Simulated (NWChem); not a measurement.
System meant: CH4BClF2O; SMILES of its parts CO.FB(F)Cl

Here is an NWChem input.

```
start job
memory heap 200 mb stack 900 mb global 1100 mb
geometry units angstroms noautoz
  B      0.487963    -0.316515     0.064923
  F      0.746053    -0.018051     1.360958
  F      1.573089    -0.629649    -0.677202
  Cl    -0.989354    -1.338819    -0.192732
  C     -0.855106     1.987069     0.080725
  O      0.085886     1.155790    -0.604925
  H     -0.459102     2.301862     1.055704
  H     -1.748228     1.367676     0.222583
  H     -1.094726     2.850515    -0.552894
  H      0.914844     1.617342    -0.801049
end
basis spherical
  * library def2-svp
end
dft
  odft
  mult 2
  xc xpbe96 cpbe96
  iterations 150
  mulliken
end
task dft energy
```

End of the output:

```
 Summary of "ao basis" -> "ao basis" (spherical)
 ------------------------------------------------------------------------------
       Tag                 Description            Shells   Functions and Types
 ---------------- ------------------------------  ------  ---------------------
 B                          def2-svp                 6       14   3s2p1d
 F                          def2-svp                 6       14   3s2p1d
 Cl                         def2-svp                 8       18   4s3p1d
 C                          def2-svp                 6       14   3s2p1d
 O                          def2-svp                 6       14   3s2p1d
 H                          def2-svp                 3        5   2s1p

 Summary of "ao basis" -> "ao basis" (spherical)
 ------------------------------------------------------------------------------
       Tag                 Description            Shells   Functions and Types
 ---------------- ------------------------------  ------  ---------------------
 B                          def2-svp                 6       14   3s2p1d
 F                          def2-svp                 6       14   3s2p1d
 Cl                         def2-svp                 8       18   4s3p1d
 C                          def2-svp                 6       14   3s2p1d
 O                          def2-svp                 6       14   3s2p1d
 H                          def2-svp                 3        5   2s1p

  number of electrons :                   58
  multiplicity        :                    2
 ------------------------------------------------------------------------
  no. of electrons and multiplicity not compatible                  58
 ------------------------------------------------------------------------
 ------------------------------------------------------------------------
  current input line :
    25: task dft energy
 ------------------------------------------------------------------------
 ------------------------------------------------------------------------
 There is an error in the input file
 ------------------------------------------------------------------------
 For more information see the NWChem manual at https://nwchemgit.github.io

0: no. of electrons and multiplicity not compatible:Received an Error in Communication
```

Problem. Can this run be used? If not, why, and what is the fix?

Solution. The program refused the input. Cause: the multiplicity doesn't fit the number of electrons (an even count wants an odd multiplicity, and the reverse). This input runs:
```
start job
memory heap 200 mb stack 900 mb global 1100 mb
geometry units angstroms noautoz
  B      0.487963    -0.316515     0.064923
  F      0.746053    -0.018051     1.360958
  F      1.573089    -0.629649    -0.677202
  Cl    -0.989354    -1.338819    -0.192732
  C     -0.855106     1.987069     0.080725
  O      0.085886     1.155790    -0.604925
  H     -0.459102     2.301862     1.055704
  H     -1.748228     1.367676     0.222583
  H     -1.094726     2.850515    -0.552894
  H      0.914844     1.617342    -0.801049
end
basis spherical
  * library def2-svp
end
dft
  xc xpbe96 cpbe96
  iterations 150
  mulliken
end
task dft energy
```
It converges to -799.67976 Ha (PBE/def2-SVP).
